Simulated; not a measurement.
Consider the formal exchange of groups at a B–O bond: `CB(Cl)O[SiH3]` + BH₃ → `BB(C)Cl` + `O[SiH3]`.

Gas-phase electronic energies from the program, PBE0-D4/def2-TZVP geometries. CCSD(T)/CBS adds triple-zeta CCSD(T) − MP2 to the extrapolated MP2 energy (def2 sets, frozen cores). This one scheme is used for every species. Functionals use def2-TZVPP. B3LYP here is the variant with VWN-RPA as its local correlation; programs differ in this. Each species was taken in one conformer, which may not be the lowest.

`CB(Cl)O[SiH3]`:

```xyz
11

C     0.727   -0.684   -1.821
B    -0.062    0.006   -0.670
Cl   -1.445    1.067   -1.079
O     0.247   -0.157    0.627
Si   -0.422    0.457    2.022
H     1.139    0.066   -2.503
H     1.541   -1.306   -1.446
H     0.058   -1.303   -2.426
H     0.382   -0.105    3.131
H    -0.330    1.936    2.022
H    -1.834    0.025    2.143
```

BH₃:

Cartesian coordinates in Å:
```
B 0.000 0.000 0.000
H 0.910 -0.693 0.340
H -1.038 -0.047 0.587
H 0.128 0.740 -0.927
```

`BB(C)Cl`:

```xyz
9

B    -1.163   -0.385   -1.082
B     0.040   -0.429    0.059
C     0.791    0.716    0.796
Cl    0.519   -2.109    0.390
H    -2.318   -0.458   -0.772
H    -0.922   -0.336   -2.255
H     1.091    0.440    1.810
H     1.719    0.901    0.236
H     0.242    1.660    0.818
```

`O[SiH3]`:

```xyz
6

O    -1.011   -0.076    0.784
Si    0.385    0.020   -0.085
H    -1.838   -0.093    0.302
H     0.544   -1.143   -1.002
H     1.483    0.031    0.908
H     0.436    1.260   -0.908
```

| level | ΔE (kcal/mol) | difference from CCSD(T)/CBS |
| --- | --- | --- |
| BLYP-D4 | 35.0 | -1.0 |
| B3LYP-D4 | 36.1 | 0.1 |
| ωB97X-V | 35.7 | -0.3 |
| PBE | 31.0 | -5.0 |
| r2SCANh | 34.8 | -1.2 |
| MP2/def2-SVP | 42.8 | 6.8 |
| HF/def2-TZVPP | 39.3 | 3.3 |
| CCSD(T)/def2-TZVPP | 36.7 | 0.7 |
| MP2/def2-QZVPP | 37.5 | 1.5 |
| SCS-MP2/def2-QZVPP | 37.7 | 1.7 |
| CCSD(T)/CBS | 36.0 | 0 |

**Question.** What do rigid-rotor, harmonic-oscillator terms from PBE0-D4/def2-TZVP frequencies (298.15 K, 1 bar) make of the CCSD(T)/CBS value? (Estimate.)

**Answer.** Computed: ΔZPE = +0.8 kcal/mol, ΔH = +36.5 kcal/mol, ΔS = 29 J/(mol·K), ΔG = +34.4 kcal/mol.

Largest T1 diagnostic among the species: 0.012.

From PBE to PBE0 (25 % exact exchange), in def2-TZVPP and without D4, ΔE moves by +1.8 kcal/mol. At CCSD(T), def2-SVP lies +5.5 kcal/mol from the extrapolated value and def2-TZVPP +0.7 kcal/mol. In def2-TZVPP, CCSD(T) changes the Hartree–Fock value by −2.7 kcal/mol (the triples alone add −0.1 kcal/mol) and MP2 changes it by −1.5 kcal/mol.

CCSD(T)/CBS has its own doubt, a few kJ/mol and more with outer-core shells, so smaller differences from it don't rank the levels.

Wall times of runs on species here (4 to 11 atoms): BLYP-D4/def2-TZVPP single point (4 runs), 0.55 to 2.8 s each on 2 to 4 threads; PBE0-D4/def2-TZVPP single point (4 runs), 0.45 to 3.8 s each on 2 to 4 threads; CCSD(T)/def2-QZVPP single point, 4.6 s on 2 threads; wB97X-V/def2-TZVPP single point (4 runs), 1.3 to 9.5 s each on 2 to 4 threads; PBE0-D4/def2-TZVP relaxation (4 runs), 2 to 60 s each on 2 to 4 threads; PBE0-D4/def2-TZVP vibrational analysis (4 runs), 3.5 s to 2.5 min each on 2 to 4 threads. The processor was Arm Neoverse V1 (where recorded). Some hosts were shared with other jobs. The program was a development build.
